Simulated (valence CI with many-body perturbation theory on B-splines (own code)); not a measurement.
Cm XVI: E2, M1 decay

Level of theory: valence CI with perturbative core correlation (CI+MBPT): three valence electrons over a frozen Dirac-Fock core [Xe] 4f14 5d10, a basis of 8 s, 8 p, 9 d, 9 f, 6 g, 3 h, 2 i functions for each j, with the one-electron correlation potential Σ1 (screened to all orders), the two-electron term Σ2, the three-electron term Σ3, Breit, model QED; selected single and double excitations, second order for the rest (own B-spline code, finite nucleus).

No measured spectrum was set against this ion. As an estimate, terms of the open shell hold to a few per cent of their energy, and close levels can change places; configurations with another count of f electrons can be misplaced by thousands of cm⁻¹. Core correlation moves these levels by up to 15000 cm⁻¹, and in measured spectra 5 to 20 % of such shifts remained as error; rates that hang on mixing are uncertain with them. The lowest computed level is not the ground level that NIST lists (2F°5/2, for many ions itself from theory).

Lines 1 to 36 of 36 in falling wavelength, among levels below 526780 cm⁻¹, chosen from the decays that carry over 1 % of a level's rate. Wavelengths and rates use the calculated energies, so an error of 5000 cm⁻¹ moves a line at 11720 Å by 59 % and its rate by three times that or more. Electric multipoles are in the length gauge, E1 and E2 with the static RPA response of the core. S is in atomic units (e²a₀⁴ for E2 and M2, e²a₀⁶ for E3), for M1 in squared Bohr magnetons. Weak lines are less certain than strong ones. Lines between different terms over intervals too small for the method are left out, as are lines whose strength nearly cancels.

Levels are named by their leading jj configuration (3d3/2^4 stands for four electrons in 3d with j = 3/2), which in mixed levels can hold well under half, so a name can repeat and another be missing. Letters in brackets count levels of one name in rising energy.

| λ vac (Å) | Upper | Lower | Type | A (s⁻¹) | S (a.u.) |
| --- | --- | --- | --- | --- | --- |
| 11720 | (5f5/2 5f7/2 6s) J=13/2 | (5f5/2 5f7/2 6s) J=11/2 [b] | M1 | 2.04e+00 | 1.71e+00 |
| 10040 | (5f7/2^2 6s) J=13/2 | (5f5/2 5f7/2 6s) J=11/2 [a] | M1 | 2.80e+01 | 1.47e+01 |
| 9539 | (5f5/2 5f7/2 6s) J=11/2 [a] | (5f5/2^2 6s) J=9/2 | M1 | 4.53e+01 | 1.75e+01 |
| 8977 | (5f7/2^2 6s) J=11/2 | (5f5/2 5f7/2 6s) J=11/2 [b] | M1 | 8.72e+00 | 2.81e+00 |
| 8106 | (5f5/2 5f7/2 6s) J=11/2 [b] | (5f5/2 5f7/2 6s) J=9/2 [b] | M1 | 1.15e+01 | 2.72e+00 |
| 6965 | (5f5/2 5f7/2 6s) J=11/2 [b] | (5f7/2^2 6s) J=13/2 | M1 | 5.75e+00 | 8.64e-01 |
| 6099 | (5f7/2 6s^2) J=7/2 | (5f5/2 6s^2) J=5/2 | M1 | 5.11e+01 | 3.44e+00 |
| 5512 | (5f5/2 5f7/2 6s) J=11/2 [b] | (5f5/2 5f7/2 6s) J=9/2 [a] | M1 | 1.14e+01 | 8.48e-01 |
| 4369 | (5f5/2 5f7/2 6s) J=13/2 | (5f7/2^2 6s) J=13/2 | M1 | 2.29e+01 | 9.90e-01 |
| 4260 | (5f7/2^2 6s) J=11/2 | (5f5/2 5f7/2 6s) J=9/2 [b] | M1 | 4.55e+01 | 1.57e+00 |
| 3431 | (5f5/2 5f7/2 6s) J=11/2 [a] | (5f7/2 6s 6p1/2) J=9/2 | M1 | 5.29e+00 | 9.51e-02 |
| 3415 | (5f7/2^2 6s) J=11/2 | (5f5/2 5f7/2 6s) J=9/2 [a] | M1 | 3.48e+01 | 6.17e-01 |
| 3044 | (5f5/2 5f7/2 6s) J=13/2 | (5f5/2 5f7/2 6s) J=11/2 [a] | M1 | 5.00e+01 | 7.32e-01 |
| 2820 | (5f7/2^2 6s) J=11/2 | (5f5/2 5f7/2 6s) J=11/2 [a] | M1 | 9.83e+00 | 9.81e-02 |
| 2589 | (5f5/2 6s^2) J=5/2 | (6s^2 6p1/2) J=1/2 | E2 | 1.80e+00 | 1.12e+00 |
| 2557 | (5f7/2^2 6s) J=13/2 | (5f7/2 6s 6p1/2) J=9/2 | E2 | 5.16e-01 | 7.05e-01 |
| 2179 | (5f5/2 5f7/2 6s) J=11/2 [b] | (5f7/2 6s 6p1/2) J=7/2 [b] | E2 | 1.54e+00 | 8.11e-01 |
| 2177 | (5f7/2^2 6s) J=11/2 | (5f5/2^2 6s) J=9/2 | M1 | 1.68e+01 | 7.69e-02 |
| 1870 | (5f5/2 5f7/2 6s) J=11/2 [b] | (5f7/2 6s 6p1/2) J=9/2 | M1 | 6.75e-01 | 1.97e-03 |
| 1753 | (5f7/2^2 6s) J=11/2 | (5f7/2 6s 6p1/2) J=7/2 [b] | E2 | 1.75e+00 | 3.10e-01 |
| 1613 | (5f5/2 5f7/2 6s) J=13/2 | (5f7/2 6s 6p1/2) J=9/2 | E2 | 6.79e+00 | 9.26e-01 |
| 1554 | (5f5/2 5f7/2 6s) J=11/2 [b] | (5f7/2 6s 6p1/2) J=7/2 [a] | E2 | 1.49e+00 | 1.44e-01 |
| 1384 | (5f5/2 5f7/2 6s) J=11/2 [b] | (5f5/2 6s 6p1/2) J=7/2 | E2 | 1.26e+00 | 6.86e-02 |
| 1324 | (5f7/2^2 6s) J=11/2 | (5f7/2 6s 6p1/2) J=7/2 [a] | E2 | 2.52e+00 | 1.10e-01 |
| 1199 | (5f7/2^2 6s) J=11/2 | (5f5/2 6s 6p1/2) J=7/2 | E2 | 1.82e+00 | 4.83e-02 |
| 790.9 | (6s^2 6p3/2) J=3/2 | (5f7/2 6s^2) J=7/2 | E2 | 1.78e+03 | 1.97e+00 |
| 790.1 | (5f7/2 6s 6p3/2) J=11/2 | (5f7/2^2 6s) J=13/2 | E2 | 9.62e+02 | 3.17e+00 |
| 767.2 | (5f7/2 6s 6p3/2) J=11/2 | (5f5/2 5f7/2 6s) J=9/2 [a] | M1 | 1.32e+03 | 2.65e-01 |
| 680.2 | (5f7/2 6s 6p3/2) J=11/2 | (5f5/2^2 6s) J=9/2 | M1 | 7.89e+02 | 1.10e-01 |
| 632.5 | (5f7/2 6s 6p3/2) J=11/2 | (5f7/2 6s 6p1/2) J=7/2 [b] | E2 | 9.15e+02 | 9.93e-01 |
| 603.6 | (5f7/2 6s 6p3/2) J=11/2 | (5f7/2 6s 6p1/2) J=9/2 | M1 | 4.22e+04 | 4.12e+00 |
| 603.6 | (5f7/2 6s 6p3/2) J=11/2 | (5f7/2 6s 6p1/2) J=9/2 | E2 | 2.73e+03 | 2.34e+00 |
| 566.3 | (5f7/2 6s 6p3/2) J=11/2 | (5f7/2 6s 6p1/2) J=7/2 [a] | E2 | 5.92e+03 | 3.69e+00 |
| 551.1 | (6s^2 6p3/2) J=3/2 | (6s^2 6p1/2) J=1/2 | M1 | 5.03e+04 | 1.25e+00 |
| 551.1 | (6s^2 6p3/2) J=3/2 | (6s^2 6p1/2) J=1/2 | E2 | 1.26e+04 | 2.29e+00 |
| 542.1 | (5f7/2 6s 6p3/2) J=11/2 | (5f5/2 6s 6p1/2) J=7/2 | E2 | 8.64e+02 | 4.33e-01 |

The calculation behind this took 4.9 min of wall time on one thread of AMD EPYC 7R43 (Zen 3). The host was shared with other jobs.
